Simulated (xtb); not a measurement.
Intended: HCl3HfO (SMILES [OH][Hf]([Cl])([Cl])[Cl]), singlet, at a GFN2-xTB geometry (such geometries of metal compounds can be far from the true shape), GFN2-xTB with ALPB(water) in xtb.

Input for xtb:
```
$ xtb mol.xyz --gfn 2 --alpb water --json

# file mol.xyz
6

Hf    -0.14925711     0.14034048     0.03130687
Cl     1.67998636     1.13370639    -0.80467477
Cl     0.56239264    -0.67929444     1.99434686
Cl    -0.64878279    -1.60501277    -1.29865558
O     -1.72626897     1.07595861     0.00766214
H     -2.53447159     0.84803059    -0.46267216

# file .CHRG
1
```

What the program printed (banner, timings and long lists left out):

```
   ID    Z sym.   atoms
    1   72 Hf     1
    2   17 Cl     2-4
    3    8 O      5
    4    1 H      6

           -------------------------------------------------
          |                Calculation Setup                |
           -------------------------------------------------

           -------------------------------------------------
          |                 G F N 2 - x T B                 |
           -------------------------------------------------

      * Solvation model:               ALPB
        Solvent                        water
        Parameter file                 internal GFN2-xTB/ALPB
        Dielectric constant                8.0200E+01
        Reference state                gsolv [1 M gas/solution]
        Free energy shift                  1.0808E-03 Eh       6.7819E-01 kcal/mol
        Temperature                        2.9815E+02 K
        Density                            1.0000E+00 kg/L
        Solvent mass                       1.8000E+01 g/mol
        Interaction kernel             P16
        Born radius scaling (c1)           1.4744E+00
        Born radii integrator          GBOBC
        Born offset                        0.0000E+00 a0       0.0000E+00 AA
        H-bond correction              true
        Ion screening                  false
        Surface tension                    1.0000E-05 Eh       1.5569E+01 dyn/cm
        Grid points                               230 per atom

          ...................................................
          :                      SETUP                      :
          :.................................................:
          :  # basis functions                  45          :
          :  # atomic orbitals                  41          :
          :  # shells                           15          :
          :  # electrons                        31          :
          :  max. iterations                   250          :
          :  Hamiltonian                  GFN2-xTB          :
          :  restarted?                      false          :
          :  GBSA solvation                   true          :
          :  PC potential                    false          :
          :  electronic temp.          300.0000000     K    :
          :  accuracy                    1.0000000          :
          :  -> integral cutoff          0.2500000E+02      :
          :  -> integral neglect         0.1000000E-07      :
[...]
         :: total energy             -19.440515673578 Eh    ::
[...]
                  HL-Gap            0.1340538 Eh            3.6478 eV
             Fermi-level           -0.4614887 Eh          -12.5577 eV

     #   Z          covCN         q      C6AA      α(0)
     1  72 Hf       2.970     1.034   135.358    25.046
     2  17 Cl       0.731     0.004    98.836    15.207
     3  17 Cl       0.731     0.004    98.836    15.207
     4  17 Cl       0.731     0.015    98.500    15.181
     5   8 O        1.504    -0.530    23.673     6.561
     6   1 H        0.883     0.474     0.365     0.946

 Mol. C6AA /au·bohr⁶  :       2151.140850
 Mol. C8AA /au·bohr⁸  :     141828.895787
 Mol. α(0) /au        :         78.146411

Wiberg/Mayer (AO) data.
largest (>0.10) Wiberg bond orders for each atom

 ---------------------------------------------------------------------------
     #   Z sym  total        # sym  WBO       # sym  WBO       # sym  WBO
 ---------------------------------------------------------------------------
     1  72 Hf   4.135 --     5 O    1.191     4 Cl   0.996     3 Cl   0.957
                             2 Cl   0.957
     2  17 Cl   1.282 --     1 Hf   0.957     3 Cl   0.124     4 Cl   0.119
     3  17 Cl   1.282 --     1 Hf   0.957     2 Cl   0.124     4 Cl   0.119
     4  17 Cl   1.312 --     1 Hf   0.996     2 Cl   0.119     3 Cl   0.119
     5   8 O    2.163 --     1 Hf   1.191     6 H    0.734
     6   1 H    0.776 --     5 O    0.734
 ---------------------------------------------------------------------------

Topologies differ in total number of bonds
Writing topology from bond orders to xtbtopo.mol

molecular dipole:
                 x           y           z       tot (Debye)
 q only:       -0.835      -0.085      -0.389
   full:       -0.512      -0.122      -0.283       1.520
molecular quadrupole (traceless):
                xx          xy          yy          xz          yz          zz
 q only:        5.486      -0.187      -3.685       3.048      -0.873      -1.801
  q+dip:        5.122       0.598      -3.813       3.226      -0.944      -1.310
   full:        4.381       0.988      -3.515       2.959      -0.959      -0.866

           -------------------------------------------------
          | TOTAL ENERGY              -19.440515673578 Eh   |
          | GRADIENT NORM               0.028607720043 Eh/α |
          | HOMO-LUMO GAP               3.647789104985 eV   |
           -------------------------------------------------

normal termination of xtb
```

Problem. What went wrong, and how is it mended?

Solution. A .CHRG file left from another job sets the charge, as no --chrg was typed. The run ends without an error, but with the wrong result: -19.44052 Eh against -19.91196 Eh for the correct input (295.8 kcal/mol). Signs: gap 3.65 eV in place of 3.48 eV; gradient norm 0.029 Eh/bohr in place of 0.013 Eh/bohr. Mend: delete the file or type --chrg.
```diff
-$ xtb mol.xyz --gfn 2 --alpb water --json
+$ xtb mol.xyz --gfn 2 --chrg 0 --uhf 0 --alpb water --json
-# file .CHRG
-1
-
```
